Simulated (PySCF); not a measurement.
# How the method moves the adiabatic energies of losing or gaining an electron of `B1C=CC=C1` (C4H5B)

All levels share the PBE0-D3(BJ)/ma-def2-SVP structures and the GFN2-xTB thermal terms; only the single-point energies (PySCF) change. Values are adiabatic energies of losing or gaining an electron (0 K, eV).

```
                    level  electron affinity to the radical anion  ionisation energy to the radical cation     time
       B97-2/ma-def2-TZVP                                    1.09                                     8.39     76 s
M06/ma-def2-TZVP (grid 3)                                    1.12                                     8.43  3.9 min
      PBE0-D3(BJ)/6-31+G*                                    1.24                                     8.41     26 s
    PBE0-D3(BJ)/def2-SVPD                                    1.27                                     8.48     42 s
 PBE0-D3(BJ)/ma-def2-TZVP                                    1.28                                     8.43        –
    PBE0-D3(BJ)/6-311+G**                                    1.28                                     8.46     43 s
  PBE0-D3(BJ)/aug-cc-pVDZ                                    1.30                                     8.40     57 s
```

Times are wall times for all single points of a level on 1 thread of Arm Neoverse V1, a shared host; the dash marks the run that also made the structures.

The widest spread is that of electron affinity to the radical anion: 0.21 eV, from 1.09 to 1.30.
